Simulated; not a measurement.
Isolated molecules relaxed with PBE0-D4/def2-TZVP; ΔE leaves out vibrations. CCSD(T)/CBS adds triple-zeta CCSD(T) − MP2 to the extrapolated MP2 energy (def2 sets, frozen cores). DFT in def2-TZVPP. One conformer a species, not always the lowest.

Reaction (redistribution): `CC(=O)OB(F)F` + `B[Si](F)(F)F` → `FB(F)[Si](F)(F)F` + `BOC(C)=O`

CCSD(T)/CBS gives -0.14 eV.

Task: Another level gave -0.11 eV. Which?
A. LDA (SPW92)/def2-TZVPP
B. B97M-V/def2-TZVPP
C. r2SCANh/def2-TZVPP
D. CAM-B3LYP-D4/def2-TZVPP

Result: C. r2SCANh -0.11, LDA (SPW92) -0.23, CAM-B3LYP-D4 -0.16, B97M-V -0.07 eV.

Largest T1 diagnostic among the species: 0.015.

Leaving LDA and LC-ωPBE aside and taking each functional with its dispersion term where it has one, the values, not all of them listed here, spread over 0.17 eV, from BLYP-D4 to B97M-V. From BLYP to BHLYP (50 % exact exchange), in def2-TZVPP and without D4, ΔE moves by +0.15 eV.

CCSD(T)/CBS has its own doubt, a few kJ/mol and more with outer-core shells, so smaller differences from it don't rank the levels.

Wall times of runs on species here (7 to 10 atoms): BLYP-D4/def2-TZVPP single point (4 runs), 1.1 to 1.7 s each; PBE0-D4/def2-TZVP vibrational analysis (4 runs), 59 to 94 s each. They ran on 2 to 4 threads of Arm Neoverse V1 or Intel Xeon 6975P-C (where recorded). Some hosts were shared, so the times are rough. The program was a development build.
